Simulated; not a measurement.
PBE against CCSD(T) for [SrH3]−, multiplicity 1. Each level is taken at its own relaxed geometries (where no basis is named, def2-TZVPD with def2 ECPs; no orbitals frozen; DFT functionals carry a dispersion term only where D3 is named).

The structure compared is the lowest at CCSD(T) among those that both levels reach and that pass the checks made (modes over 15 cm⁻¹, clear bonding, no singlet with degenerate open orbitals and, where defined, T1 under 0.022 for singlets or 0.03 for open shells and <S²> within 0.1 of the pure value). Its geometry at CCSD(T):

```xyz
4

Sr     0.0000     0.0000     0.0000
H     -1.1667     0.0000     2.0210
H     -1.1667     0.0000    -2.0210
H      2.3334     0.0000     0.0000
```
Charge -1, spin multiplicity 1.

```csv
quantity,HF,PBE,r2SCAN0,MP2,CCSD(T),PBE − CCSD(T)
mean Sr–H bond (Å),2.356,2.302,2.302,2.320,2.334,-0.031
highest mode (cm⁻¹),1040,1022,1054,1047,1016,+6
harmonic zero-point energy (kcal/mol),5.75,5.58,5.76,5.77,5.62,-0.04
```

The ab initio and DFT runs are restricted. Only some starts were tried; other isomers or loose complexes may lie lower. Modes are matched by rank, not by symmetry. 

CCSD(T) is a level with limits of its own, so these are differences from it and not errors. Differences are taken before rounding.
CCSD(T): Frozen orbitals beyond the core potentials: 0.
Bonds are judged by distance (1.2 times the sum of covalent radii, 1.32 for bridging hydrogen, 1.5 where pieces are held stiffly; atoms across a flat four-ring of two O, N, S or halogen bridges, and doubly bridged s-block atoms, are not joined).
